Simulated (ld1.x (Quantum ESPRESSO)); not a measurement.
# Sn (Z = 50) PAW: all-electron and pseudo phase curves

* Element: Sn (Z = 50)
* Generator: ld1.x (Quantum ESPRESSO) 7.5
* Type: PAW
* Functional: PBE
* Relativity: scalar-relativistic
* Frozen core: [Kr]
* Valence charge: 14
* Reference configuration: 4d10 5s2 5p0 (charge +2)
* Partial waves: 5s (bound): rcut 2.05, rcutus 2.20 bohr; 5s channel at 1.25 Ry: rcut 2.05, rcutus 2.20 bohr; 5p (bound, empty): rcut 1.55, rcutus 1.75 bohr; 5p channel at -0.7 Ry: rcut 1.55, rcutus 1.75 bohr; 4d (bound): rcut 1.40, rcutus 1.80 bohr; 4d channel at -2.05 Ry: rcut 1.40, rcutus 1.80 bohr
* Local potential: all-electron potential smoothed inside 1.35 bohr (lloc = -2)
* Core correction: Bessel-smoothed model core inside 0.95 bohr
* Augmentation charge: BG, radius 1.60 bohr

The phase is arctan(r·u′/u) with u = r·R(r), unwrapped; energies in Ry, scanned from -5 to 5 Ry. A pole is an energy at which the radial function vanishes at the test radius. The pseudo phase is shifted by a multiple of π to meet the all-electron one at the reference energy, and phase errors are pseudo minus all-electron; the curves can meet again beyond the range given. Levels narrower than the energy grid can be missing from the lists of poles.

| channel | radius (bohr) | reference energy (Ry) | poles, all-electron | poles, pseudo | unbroken range about the reference energy with phases within 0.05 rad | phase error 1 Ry above the reference energy (rad) |
| --- | --- | --- | --- | --- | --- | --- |
| s | 2.38 | -1.92 | 0.07 | 0.07 | the whole range | -0.001 |
| p | 2.38 | -1.31 | 1.54 | 1.54 | the whole range | -0.000 |
| d | 2.38 | -3.18 | -3.04, 4.15 | -3.04, 3.99 | the whole range | +0.000 |

Note: ghost state, extra bound levels that the all-electron valence spectrum of the same l lacks: p at -87.9 eV. A true bound ghost makes a file unfit for plane-wave use.

Phases in the d channel:

```
E (Ry)  all-electron  pseudo
 -5.00         1.341   1.341
 -4.74         1.329   1.329
 -4.48         1.314   1.314
 -4.22         1.293   1.293
 -3.96         1.261   1.261
 -3.70         1.199   1.199
 -3.44         0.975   0.975
 -3.18        -1.262  -1.262
 -2.92        -1.664  -1.664
 -2.66        -1.748  -1.748
 -2.40        -1.793  -1.793
 -2.14        -1.827  -1.827
 -1.88        -1.860  -1.860
 -1.62        -1.894  -1.894
 -1.36        -1.932  -1.932
 -1.10        -1.979  -1.979
 -0.84        -2.038  -2.039
 -0.58        -2.118  -2.119
 -0.32        -2.231  -2.232
 -0.06        -2.399  -2.403
  0.20        -2.663  -2.670
  0.46        -3.053  -3.067
  0.72        -3.508  -3.526
  0.98        -3.879  -3.896
  1.24        -4.125  -4.138
  1.50        -4.282  -4.294
  1.76        -4.388  -4.398
  2.02        -4.463  -4.472
  2.28        -4.519  -4.527
  2.54        -4.562  -4.571
  2.80        -4.597  -4.606
  3.06        -4.626  -4.635
  3.32        -4.651  -4.660
  3.58        -4.672  -4.682
  3.84        -4.692  -4.702
  4.10        -4.709  -4.720
  4.36        -4.726  -4.738
  4.62        -4.741  -4.755
  4.88        -4.756  -4.772
```

Run time: the calculation behind this took 1.2 s of wall time on one thread (processor not recorded).
